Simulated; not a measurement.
All-electron atom: Np II in [Rn] 5f4 6d1 7s1.

Method: scalar-relativistic Kohn-Sham, PBE, spin-polarised, spherical densities, finite nucleus; open shells are filled with parallel spins first (spin-orbit coupling, left out, can overturn this in heavy ions); Fermi nuclear charge, rms radius 5.7436 fm; computed with a radial shooting solver on a logarithmic mesh with Libxc functionals.

Energy parts (hartree):
| part | energy |
|---|---|
| total | -28748.1691 |
| kinetic | 33915.4177 |
| electron-nucleus | -72844.5571 |
| Hartree | 10661.8726 |
| exchange-correlation | -480.9023 |

Orbitals (lengths in bohr, moments of r in powers of bohr; r(max) is where P^2 peaks; r(90%) holds 90 % of the orbital's charge):
| orbital | occ. | eigenvalue (hartree) | <1/r> | r(max) | r(90%) |
|---|---|---|---|---|---|
| 1s up | 1 | -4374.293 | 125.0 | 0.007973 | 0.0249 |
| 1s down | 1 | -4374.293 | 125.0 | 0.007973 | 0.0249 |
| 2s up | 1 | -821.5914 | 29.47 | 0.04752 | 0.0882 |
| 2s down | 1 | -821.5905 | 29.47 | 0.04752 | 0.0882 |
| 2p up | 3 | -680.5505 | 24.49 | 0.04071 | 0.0862 |
| 2p down | 3 | -680.5497 | 24.49 | 0.04071 | 0.0862 |
| 3s up | 1 | -208.3989 | 10.86 | 0.1346 | 0.214 |
| 3s down | 1 | -208.3848 | 10.86 | 0.1346 | 0.214 |
| 3p up | 3 | -169.3267 | 9.458 | 0.1375 | 0.224 |
| 3p down | 3 | -169.3120 | 9.458 | 0.1375 | 0.224 |
| 3d up | 5 | -135.8650 | 8.764 | 0.1125 | 0.211 |
| 3d down | 5 | -135.8534 | 8.765 | 0.1125 | 0.211 |
| 4s up | 1 | -53.64765 | 4.742 | 0.2994 | 0.450 |
| 4s down | 1 | -53.63804 | 4.742 | 0.2995 | 0.450 |
| 4p up | 3 | -40.88077 | 4.163 | 0.3205 | 0.490 |
| 4p down | 3 | -40.87273 | 4.163 | 0.3205 | 0.490 |
| 4d up | 5 | -28.18652 | 3.761 | 0.3234 | 0.520 |
| 4d down | 5 | -28.17767 | 3.760 | 0.3235 | 0.520 |
| 4f up | 7 | -14.80514 | 3.418 | 0.2804 | 0.538 |
| 4f down | 7 | -14.79124 | 3.418 | 0.2805 | 0.537 |
| 5s up | 1 | -12.19576 | 2.144 | 0.6210 | 0.922 |
| 5s down | 1 | -12.14837 | 2.148 | 0.6204 | 0.920 |
| 5p up | 3 | -8.23338 | 1.847 | 0.6905 | 1.05 |
| 5p down | 3 | -8.17030 | 1.852 | 0.6895 | 1.04 |
| 5d up | 5 | -4.09925 | 1.534 | 0.7796 | 1.25 |
| 5d down | 5 | -4.01936 | 1.540 | 0.7775 | 1.25 |
| 5f up | 4 | -0.41508 | 0.9650 | 1.020 | 2.26 |
| 5f down | 0 | -0.32452 | 0.9594 | 1.016 | 2.30 |
| 6s up | 1 | -2.09098 | 0.9187 | 1.317 | 2.04 |
| 6s down | 1 | -1.99912 | 0.9151 | 1.319 | 2.05 |
| 6p up | 3 | -1.13726 | 0.7281 | 1.575 | 2.56 |
| 6p down | 3 | -1.05529 | 0.7234 | 1.580 | 2.57 |
| 6d up | 1 | -0.31322 | 0.4440 | 2.293 | 4.38 |
| 6d down | 0 | -0.24555 | 0.4361 | 2.311 | 4.46 |
| 7s up | 1 | -0.36626 | 0.3441 | 3.236 | 5.23 |
| 7s down | 0 | -0.30336 | 0.3402 | 3.280 | 5.27 |

The highest occupied level is 6d up at -8.523 eV. The configuration is held as typed, so some empty levels lie below it. The spin density at the nucleus is 186.1 e/bohr^3 (1s 0.7, 2s -1.3, 3s -9.0, 4s 9.2, 5s -39.7, 6s 17.4, 7s 208.9). The density falls to 0.001 e/bohr^3 at r = 4.70 bohr. Summed over all electrons, <r^2> = 77.80 bohr^2, which gives a Langevin (diamagnetic) susceptibility term of -61.6 x 10^-6 cm^3/mol.

Timing: the run behind this took 0.46 s of wall time on one thread (processor not recorded).
